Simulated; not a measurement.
Series: mixed sandwiches, all run as singlets except CpFe(C6H6), a doublet. Isolated molecules, 0 K electronic values unless said otherwise. Each species was relaxed from one start; no search for lower structures was made at this level. Multiplicities of some members were assumed. In the def2 sets, heavy atoms carry core potentials.

All values below come from PBE-D3(BJ)/def2-TZVP // r2SCAN-D4/def2-SVP run with an electronic-structure code.

```tsv
species	mean distance from the central atom to its bonded neighbours (Å)	vertical ionisation energy (Delta-SCF) (eV)	HOMO–LUMO gap (eV)
CpTi(C7H7) (troticene)	?	6.80	1.68
CpCr(C7H7)	2.156	5.47	1.74
CpCo(C4H4)	?	7.49	3.13
CpSc(cot)	?	7.28	3.21
CpY(cot)	?	7.21	3.56
CpFe(C6H6)	2.128	–	–
```

Problem. Some entries are withheld; supply them.

Solution. 
- CpTi(C7H7) (troticene), mean distance from the central atom to its bonded neighbours (Å): 2.249
- CpCo(C4H4), mean distance from the central atom to its bonded neighbours (Å): 2.005
- CpSc(cot), mean distance from the central atom to its bonded neighbours (Å): 2.402
- CpY(cot), mean distance from the central atom to its bonded neighbours (Å): 2.569
